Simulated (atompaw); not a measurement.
# Logarithmic derivatives: antimony (Sb), PAW (atompaw)

```json
{"Element": "antimony", "Generator": "atompaw 4.2.0.5", "Type": "PAW", "Functional": "PBE", "Relativity": "scalar-relativistic", "Frozen core": "[Kr]", "Valence charge": "15", "Reference configuration": "4d10 5s2 5p3", "Partial waves": "5s (bound): rc 2.45 bohr; 5s channel at 3.7 Ry: rc 2.15 bohr; 5p (bound): rc 2.45 bohr; 5p channel at 3.2 Ry: rc 2.45 bohr; 4d (bound): rc 2.45 bohr; 4d channel at 2.3 Ry: rc 2.45 bohr", "Local potential": "vpsmatchnc scheme with l = 3 at -0.5 Ry, radius 2.05 bohr", "Core correction": "smooth core density matched at 1.35 bohr", "Augmentation charge": "sinc compensation charge, radius 2.30 bohr; PAW radius 2.45 bohr; waves and projectors: custom polynom vanderbiltortho"}
```

The phase is arctan(r·u′/u) with u = r·R(r), unwrapped; energies in Ry, scanned from -4 to 5 Ry. A pole is an energy at which the radial function vanishes at the test radius. The pseudo phase is shifted by a multiple of π to meet the all-electron one at the reference energy, and phase errors are pseudo minus all-electron; the curves can meet again beyond the range given. Levels narrower than the energy grid can be missing from the lists of poles.

Problem. For each channel, where are the poles, and over which energies does the pseudopotential scatter like the atom?

Solution.

| channel | radius (bohr) | reference energy (Ry) | poles, all-electron | poles, pseudo | unbroken range about the reference energy with phases within 0.05 rad | phase error 1 Ry above the reference energy (rad) |
| --- | --- | --- | --- | --- | --- | --- |
| s | 2.45 | -0.94 | 0.61 | 0.61 | the whole range | -0.000 |
| p | 2.45 | -0.35 | 2.01 | 2.01 | the whole range | -0.000 |
| d | 2.45 | -2.46 | -2.39, 4.49 | -2.39, 4.51 | the whole range | +0.001 |

Note: ghost states, extra bound levels that the all-electron valence spectrum of the same l lacks: s at -2510.9 eV, p at -614.8 eV. A true bound ghost makes a file unfit for plane-wave use.

Phases in the s channel:

```
E (Ry)  all-electron  pseudo
 -4.00         1.310   1.310
 -3.52         1.278   1.278
 -3.04         1.232   1.231
 -2.56         1.155   1.155
 -2.08         1.007   1.006
 -1.60         0.612   0.612
 -1.12        -0.482  -0.482
 -0.64        -1.188  -1.188
 -0.16        -1.418  -1.419
  0.32        -1.527  -1.527
  0.80        -1.594  -1.595
  1.28        -1.645  -1.646
  1.76        -1.691  -1.691
  2.24        -1.738  -1.738
  2.72        -1.793  -1.793
  3.20        -1.867  -1.867
  3.68        -1.984  -1.984
  4.16        -2.207  -2.208
  4.64        -2.733  -2.742
```

Cost: the atompaw run behind this took 5.5 s of wall time on one thread (processor not recorded).
